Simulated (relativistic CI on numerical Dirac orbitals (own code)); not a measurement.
# Radial parameters of Rg XVIII

Calculated at this level of theory: Dirac-Coulomb-Breit CI, separate exchange-only KLI orbitals for each configuration, a model potential for QED, unscaled Slater integrals (own radial code, finite nucleus).

Slater integrals F^k, G^k are unscaled and averaged over j, outside the closed core [Xe] 4f14 5d10 6p6; ζ comes from projecting the Hamiltonian with its Breit term on Σ l·s of the shell.

- 5f8 6s2: F^2(5f,5f) = 153530, F^4(5f,5f) = 103730, F^6(5f,5f) = 77707, ζ(5f) = 15380 cm⁻¹; <r>(5f) = 0.6649, <r^2>(5f) = 0.5054 (bohr units).
- 5f10: F^2(5f,5f) = 152150, F^4(5f,5f) = 102720, F^6(5f,5f) = 76911, ζ(5f) = 15009 cm⁻¹; <r>(5f) = 0.6709, <r^2>(5f) = 0.5149 (bohr units).
- 5f9 6s: F^2(5f,5f) = 152840, F^4(5f,5f) = 103230, F^6(5f,5f) = 77310, ζ(5f) = 15193, G^3(5f,6s) = 61186 cm⁻¹; <r>(5f) = 0.6679, <r^2>(5f) = 0.5101, <r>(6s) = 0.8787, <r^2>(6s) = 0.8562 (bohr units).

Averages of the first 7 configurations, taken without configuration mixing, which lowers the lowest level and can move excited configurations by several eV; other configurations of the list can lie among them:

| Configuration | Parity | States | Average energy above the lowest level (eV) |
| --- | --- | --- | --- |
| 5f8 6s2 | even | 3003 | 22.9 |
| 5f10 | even | 1001 | 119.4 |
| 5f9 6s | odd | 4004 | 70.0 |
| 5f7 6s2 7s | odd | 6864 | 193.6 |
| 5f9 7s | odd | 4004 | 284.5 |
| 5f6 6s2 7s2 | even | 3003 | 373.8 |
| 5f8 7s2 | even | 3003 | 459.1 |

The run behind this took 1.8 s (wall time) on one thread (processor not recorded).
